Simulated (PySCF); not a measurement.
These compounds are isomers of formula C7H8F2.

A. `InChI=1S/C7H8F2/c1-5-2-6(8)4-7(9)3-5/h2,7H,1,3-4H2/t7-/m0/s1`
B. SMILES C=CCC(=C)C=C(F)F
C. SMILES C=C[C@@H](F)C1=CC[C@H]1F

Spectrum 1. 1H NMR (400 MHz, computed): δ 6.50 (m, 1H), 6.19 (m, 1H), 5.51 (m, 1H), 5.50 (m, 1H), 5.50 (m, 1H), 5.48 (m, 1H), 2.82 (m, 1H), 2.72 (m, 1H). 13C{1H} NMR (computed): δ 157.0 (C), 145.6 (CH), 139.0 (CH), 123.8 (CH2), 96.4 (CH), 90.2 (CH), 40.0 (CH2).

Spectrum 2. 1H NMR (400 MHz, computed): δ 6.10 (m, 1H), 5.24 (m, 1H), 5.23 (m, 1H), 4.94 (m, 1H), 2.81 (m, 1H), 2.77 (m, 1H), 2.76 (m, 1H), 2.45 (m, 1H). 13C{1H} NMR (computed): δ 171.2 (C), 144.6 (C), 119.4 (CH2), 115.6 (CH), 91.5 (CH), 41.3 (CH2), 38.0 (CH2).

Spectrum 3. 1H NMR (400 MHz, computed): δ 5.91 (m, 1H), 5.60 (m, 1H), 5.39 (m, 1H), 5.17 (m, 1H), 5.16 (m, 1H), 5.12 (m, 1H), 3.17 (d, 2H). 13C{1H} NMR (computed): δ 169.2 (C), 147.8 (CH), 147.8 (C), 123.9 (CH2), 121.4 (CH2), 90.5 (CH), 44.5 (CH2).

- shieldings: GIAO PBE0/pcSseg-1
- geometry from GFN2-xTB
- run in PySCF 2.14
- no solvent, equivalent nuclei averaged, single conformer, non-relativistic

Shifts are taken against calculated references (same method and geometry level): TMS for 1H and 13C. Splittings of carbon signals by F and P are missing where no couplings were computed. Where no couplings were computed, multiplicities follow the n + 1 count of equivalent neighbours, and m marks all less simple cases (inequivalent or close neighbours, rings, F or P nearby). Shifts are as computed. Against solution values, carbons near 30 ppm lie about +3 ppm off and those near 130 ppm about +5 ppm. Of 1309 compounds with measured shifts, 239 miss one by over three times the rms of a fit or turn the order of signals round; such compounds aren't used in these exercises.

Problem. Which spectrum belongs to which compound?

Solution. 1–C, 2–A, 3–B.

- Spectrum 1 (C): 7 13C signals; δC 157.0 is a fully substituted alkene carbon; δC 145.6 is an alkene CH.
- Spectrum 2 (A): 7 13C signals; δC 144.6 is a fully substituted alkene carbon; δC 119.4 is a terminal =CH2 carbon.
- Spectrum 3 (B): 7 13C signals; δC 147.8 is an alkene CH; δC 147.8 is a fully substituted alkene carbon.

Run times: 3 timed runs behind this (PBE0/pcSseg-1 NMR shielding; inputs of 17 atoms) took 57 to 60 s of wall time each, on one thread of Arm Neoverse N1. The hosts were shared with other jobs.
